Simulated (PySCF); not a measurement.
The numbers are results of PBE-D3(BJ)/def2-TZVP // PBE0-D4/def2-TZVP in PySCF 2.14.0, not measurements. All species are isolated molecules in the gas phase. One relaxed conformer stands for a flexible species; it need not be the lowest. Delta-SCF ions had no search for a lower state. Excitations are Tamm–Dancoff values on a coarser integration grid. The basis has no diffuse functions, so Rydberg states are missing or too high.

Reference species (SMILES): `C(=C)(B)C(N)=C` (neutral, multiplicity 1).

```json
{
  "vertical ionisation energy (Delta-SCF)": "8.08 eV",
  "LUMO": "-2.92 eV",
  "T1 excitation (TDA)": "2.02 eV"
}
```

Changed species: `C(/B)=C/C=C\N`.

Q: What does the change do to the vertical ionisation energy (Delta-SCF), LUMO and T1 excitation (TDA)?

A: the vertical ionisation energy (Delta-SCF) drops by 0.28 eV, to 7.80 eV; the LUMO rises by 0.32 eV, to -2.60 eV; the T1 excitation (TDA) goes up by 0.11 eV, to 2.13 eV.
